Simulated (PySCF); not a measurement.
C2H5FO2Si, SMILES O1COC1([SiH3])F.

The structure is a stationary point at PBE0-D3(BJ)/def2-SVP. The structure was generated by enumeration, and PubChem lists no compound with its InChIKey, so it may never have been made.

Vertical ionisation energy (IE) and electron affinity (EA) in eV. Rows of orbital energies are one-electron estimates. Where ΔSCF, EOM or ADC give a negative EA the extra electron is unbound and the value depends on the basis.

```tsv
level	IE	EA
−ε(HOMO), −ε(LUMO), M06-2X/def2-TZVP (PySCF)	9.40	-1.08
−ε(HOMO), −ε(LUMO), PBE/def2-TZVP (PySCF)	6.53	0.58
```
